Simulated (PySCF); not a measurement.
Ga2(mu-H)2(Cl)4 (Cl₄Ga₂H₂), SMILES [Cl][GaH][Cl].[Cl][GaH][Cl] (of the two monomers; the molecule is their bridged dimer), neutral, multiplicity 1.

Geometry optimised at r2SCAN-D4/def2-SVP. The isomer is the one that the SMILES or the coordinates give; other isomers of the formula were not compared.

Calculation: TDA-ωB97X/def2-SVPD in PySCF.

Vertical excitations.  State labels are in the subgroup D2h.

```json
[
 {"state": "S1", "symmetry": "B2g", "energy (eV)": "5.98", "λ (nm)": "207", "f": "0.000", "main pairs": "HOMO→LUMO 92 %"},
 {"state": "S2", "symmetry": "B2u", "energy (eV)": "6.48", "λ (nm)": "191", "f": "0.024", "main pairs": "HOMO−1→LUMO 87 %"},
 {"state": "S3", "symmetry": "B1g", "energy (eV)": "6.60", "λ (nm)": "188", "f": "0.000", "main pairs": "HOMO−4→LUMO 85 %"},
 {"state": "S4", "symmetry": "B3g", "energy (eV)": "6.63", "λ (nm)": "187", "f": "0.000", "main pairs": "HOMO−3→LUMO 85 %"},
 {"state": "S5", "symmetry": "Au", "energy (eV)": "6.65", "λ (nm)": "187", "f": "0.000", "main pairs": "HOMO−5→LUMO 86 %"},
 {"state": "S6", "symmetry": "B1u", "energy (eV)": "6.68", "λ (nm)": "186", "f": "0.170", "main pairs": "HOMO−2→LUMO 86 %"},
 {"state": "S7", "symmetry": "Ag", "energy (eV)": "6.87", "λ (nm)": "180", "f": "0.000", "main pairs": "HOMO−6→LUMO 86 %"},
 {"state": "S8", "symmetry": "B3u", "energy (eV)": "7.03", "λ (nm)": "176", "f": "0.042", "main pairs": "HOMO−7→LUMO 79 %"},
 {"state": "S9", "symmetry": "B1u", "energy (eV)": "7.77", "λ (nm)": "160", "f": "0.307", "main pairs": "HOMO→LUMO+1 86 %"},
 {"state": "S10", "symmetry": "B1g", "energy (eV)": "7.93", "λ (nm)": "156", "f": "0.000", "main pairs": "HOMO−1→LUMO+1 92 %"},
 {"state": "T1", "symmetry": "B2g", "energy (eV)": "5.54", "λ (nm)": "224", "f": "0", "main pairs": "HOMO→LUMO 88 %"},
 {"state": "T2", "symmetry": "B2u", "energy (eV)": "6.07", "λ (nm)": "204", "f": "0", "main pairs": "HOMO−1→LUMO 83 %"},
 {"state": "T3", "symmetry": "B1u", "energy (eV)": "6.10", "λ (nm)": "203", "f": "0", "main pairs": "HOMO−2→LUMO 82 %"},
 {"state": "T4", "symmetry": "B3g", "energy (eV)": "6.18", "λ (nm)": "201", "f": "0", "main pairs": "HOMO−3→LUMO 81 %"}
]
```
Triplets are in the Tamm–Dancoff approximation.
